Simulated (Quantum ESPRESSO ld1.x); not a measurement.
All-electron atom: the americium ion Am28+ in [Kr] 4d10 4f14 5s2 5p5 (the NIST ground configuration).

Calculated with ld1.x of Quantum ESPRESSO 7.5: scalar-relativistic Kohn-Sham, LDA (Slater exchange, VWN5 correlation), spin-polarised, spherical densities, point nucleus; open shells are filled with parallel spins first.

Energy parts (Ry):
| part | energy |
|---|---|
| total | -60105.074 |
| kinetic | 71933.332 |
| electron-nucleus | -149460.538 |
| Hartree | 18331.983 |
| exchange-correlation | -909.852 |

Orbitals (lengths in bohr, moments of r in powers of bohr; r(max) is where P^2 peaks; r(90%) holds 90 % of the orbital's charge):
orbital  occ.  eigenvalue (Ry)  r(90%)      <r^2>  r(max)
1s up       1         -9286.21  0.0242  0.0002383  0.0076
1s down     1         -9286.19  0.0242  0.0002383  0.0076
2s up       1         -1803.88  0.0853   0.003546   0.046
2s down     1         -1803.86  0.0853   0.003546   0.046
2p up       3         -1490.36  0.0840   0.003231   0.040
2p down     3         -1490.34  0.0840   0.003231   0.040
3s up       1         -501.242   0.207    0.02269   0.130
3s down     1         -501.224   0.207    0.02269   0.130
3p up       3         -414.906   0.218    0.02466   0.134
3p down     3         -414.887   0.218    0.02466   0.134
3d up       5         -344.200   0.205    0.02056   0.110
3d down     5         -344.181   0.205    0.02056   0.110
4s up       1         -169.597   0.432     0.1030   0.289
4s down     1         -169.568   0.432     0.1030   0.289
4p up       3         -141.221   0.470     0.1207   0.310
4p down     3         -141.189   0.470     0.1207   0.310
4d up       5         -114.198   0.495     0.1296   0.310
4d down     5         -114.162   0.495     0.1296   0.310
4f up       7         -86.1595   0.498     0.1225   0.267
4f down     7         -86.1229   0.498     0.1224   0.267
5s up       1         -76.1210   0.822     0.3870   0.579
5s down     1         -75.9844   0.822     0.3867   0.579
5p up       3         -66.0525   0.900     0.4621   0.633
5p down     2         -65.9078   0.900     0.4621   0.633

The highest occupied level is 5p down at -896.72 eV. Spin moment in Bohr magnetons: 1.

Cost: the calculation behind this took 0.93 s on one thread (processor not recorded).
